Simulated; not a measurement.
Program: an electronic-structure code. Geometries: PBE0-D4/def2-TZVP. ΔE: electronic, gas phase. CCSD(T)/CBS is the MP2 limit (def2-TZVPP, def2-QZVPP) plus CCSD(T) − MP2 in def2-TZVPP, frozen cores. DFT in def2-TZVPP. B3LYP here is the variant with VWN-RPA as its local correlation; programs differ in this. Each species was taken in one conformer, which may not be the lowest.

Reaction (cleavage of the B–Si bond): `CB(O)[SiH2]O` + `OCS` → `CB(O)SCO` + `O[SiH3]`

`CB(O)[SiH2]O`:

```xyz
12

C    -0.006    0.769   -1.862
B     0.162    0.572   -0.322
O     0.652    1.591    0.426
Si   -0.285   -1.096    0.753
O     0.139   -0.582    2.285
H    -1.052    0.625   -2.155
H     0.318    1.755   -2.202
H     0.558    0.007   -2.412
H     0.711    1.359    1.363
H     0.493   -2.317    0.380
H    -1.723   -1.504    0.720
H     0.034   -1.179    3.026
```

`OCS`:

```xyz
7

O     0.608   -0.931   -0.555
C     0.192    0.108    0.294
S    -1.594    0.114    0.454
H     1.565   -0.877   -0.648
H     0.558   -0.025    1.320
H     0.525    1.086   -0.068
H    -1.855    0.526   -0.798
```

`CB(O)SCO`:

```xyz
13

C    -0.906    1.207   -0.272
B     0.526    0.778   -0.749
O     1.117    1.518   -1.726
S     1.471   -0.623   -0.071
C     0.333   -1.360    1.148
O    -0.477   -2.370    0.637
H    -1.604    0.375   -0.154
H    -1.341    1.920   -0.974
H    -0.846    1.702    0.703
H     2.002    1.229   -1.966
H     0.963   -1.817    1.910
H    -0.241   -0.548    1.603
H    -0.998   -2.012   -0.087
```

`O[SiH3]`:

Z-matrix (Å, degrees):
```
Si
O 1 1.648
H 1 1.489 2 111.7
H 1 1.489 2 111.7 3 120.9
H 1 1.481 2 105.9 3 -119.6
H 2 0.957 1 117.9 3 -60.5
```

| level | ΔE (kJ/mol) | difference from CCSD(T)/CBS |
| --- | --- | --- |
| r2SCAN-D4 | -100.9 | -3.8 |
| B3LYP-D4 | -95.0 | 2.1 |
| ωB97X-V | -93.7 | 3.4 |
| ωB97M-V | -96.8 | 0.3 |
| B2PLYP | -97.1 | 0.0 |
| r2SCAN | -100.1 | -3.0 |
| PBE0 | -91.8 | 5.3 |
| HF/def2-TZVPP | -98.4 | -1.3 |
| MP2/def2-TZVPP | -107.0 | -9.9 |
| SCS-MP2/def2-TZVPP | -102.7 | -5.6 |
| CCSD/def2-TZVPP | -95.4 | 1.7 |
| CCSD(T)/def2-TZVPP | -97.7 | -0.6 |
| MP2/def2-QZVPP | -106.6 | -9.5 |
| SCS-MP2/def2-QZVPP | -102.4 | -5.3 |
| HF/CBS(def2) | -98.0 | -0.9 |
| CCSD/CBS(def2) | -94.8 | 2.3 |
| CCSD(T)/CBS | -97.1 | 0 |

Largest T1 diagnostic among the species: 0.013.

The D4 term adds −3.8 kJ/mol with B3LYP and −2.2 kJ/mol with PBE0; it sums over pairs of atoms, weighted by their polarisabilities, and B3LYP, whose exchange is more repulsive, gets the larger term.

CCSD(T)/CBS has its own doubt, a few kJ/mol and more with outer-core shells, so smaller differences from it don't rank the levels.

Wall times of runs on species here (6 to 13 atoms): PBE0-D4/def2-TZVPP single point (4 runs), 1 to 6 s each on 2 to 4 threads, plus one NVIDIA H100 GPU for one of the runs; r2SCAN-D4/def2-TZVPP single point (4 runs), 1.9 to 8.5 s each on 2 to 4 threads, plus one NVIDIA H100 GPU for one of the runs; MP2/def2-QZVPP single point (4 runs), 4.3 to 26 s each on 2 to 4 threads, plus one NVIDIA H100 GPU for one of the runs; PBE0-D4/def2-TZVP vibrational analysis (3 runs), 22 s to 2.8 min each on 2 to 4 threads. They ran on various AMD EPYC, Arm Neoverse and Intel Xeon processors (where recorded). Some hosts and some GPUs were shared with other jobs. The program was a development build.
